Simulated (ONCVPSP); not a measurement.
# BLYP ONCV dataset for Tl (Z = 81), fully relativistic all-electron reference.

Input for ONCVPSP 4.0.1:

```
# ATOM AND REFERENCE CONFIGURATION
# atsym  z   nc   nv     iexc    psfile
  Tl 81.00   13    1  -106131      upf
#
#   n    l    f
    1    0    2.00
    2    0    2.00
    2    1    6.00
    3    0    2.00
    3    1    6.00
    3    2   10.00
    4    0    2.00
    4    1    6.00
    4    2   10.00
    4    3   14.00
    5    0    2.00
    5    1    6.00
    5    2   10.00
    6    0    1.00
#
# PSEUDOPOTENTIAL AND OPTIMIZATION
# lmax
    1
#
#   l,   rc,      ep,       ncon, nbas, qcut
    0    2.00    0.00    4    9    3.20
    1    1.65    0.15    4    7    6.00
#
# LOCAL POTENTIAL
# lloc, lpopt,  rc(5),   dvloc0
    4    5    1.45    1.00
#
# VANDERBILT-KLEINMAN-BYLANDER PROJECTORs
# l, nproj, debl
    0    2    2.90
    1    1    2.80
#
# MODEL CORE CHARGE
# icmod, fcfact, rcfact
    3    5.25    1.55
#
# LOG DERIVATIVE ANALYSIS
# epsh1, epsh2, depsh
   -2.00    5.00    0.02
#
# OUTPUT GRID
# rlmax, drl
    6.00    0.01
#
# TEST CONFIGURATIONS
# ncnf
    4
# nvcnf
#   n    l    f
    2
    6    0    2.00
    6    1    1.00
#
    1
    6    0    2.00
#
    2
    6    0    2.00
    6    1    0.50
#
    2
    6    0    1.00
    6    1    2.00
#
```

Command:

```bash
oncvpspr.x < Tl.dat > Tl.out
```

The program printed (shortened: citation, most of the input echo, consistency checks and plot data are left out):

```
ONCVPSP  (Optimized Norm-Conservinng Vanderbilt PSeudopotential)
relativistic version 4.0.1

#   n    l    f        energy (Ha)
    1    0    2.00    -3.1426695D+03
    2    0    2.00    -5.5960225D+02
    2    1    6.00    -4.6117706D+02    -5.3712341D+02
    3    0    2.00    -1.3404469D+02
    3    1    6.00    -1.0704240D+02    -1.2392611D+02
    3    2   10.00    -8.6773111D+01    -9.0378027D+01
    4    0    2.00    -3.0414192D+01
    4    1    6.00    -2.1952283D+01    -2.6058540D+01
    4    2   10.00    -1.4087836D+01    -1.4853608D+01
    4    3   14.00    -4.7544634D+00    -4.9234945D+00
    5    0    2.00    -5.4557819D+00
    5    1    6.00    -3.2482458D+00    -3.9939160D+00
    5    2   10.00    -1.1790204D+00    -1.2618116D+00
    6    0    1.00    -9.3496412D-01

Reference configufation results
  iterations    30
  all-electron total energy (Ha)   -2.02889682D+04

Begin loop to  construct optimized pseudo wave functions
and semi-local pseudopoentials for all angular momenta

   Wellstate for l =  0  n =  8 kap= -1
     eigenvalue =   1.9650
     asymptotic potential =   2.4650
     half-point radius =  3.3808

Calculating optimized projector #   1

 for l=   0

    Fraction of norm inside rc  0.383923
    Optimizing pswf for qcut=   3.21 a_B^-1,  ecut=   5.15 Ha
    Residual kinetic energy error=  2.73D-03 Ha
 ERROR pspot:  first pseudo wave function has node,          program will stop
 ERROR pspot: try changing psp parameters for this l
```

The run stopped because the optimised pseudo-wave of the first projector has a node, so the radial equation cannot be inverted for a potential.

The run took about 0.31 s on one core of a shared server CPU.
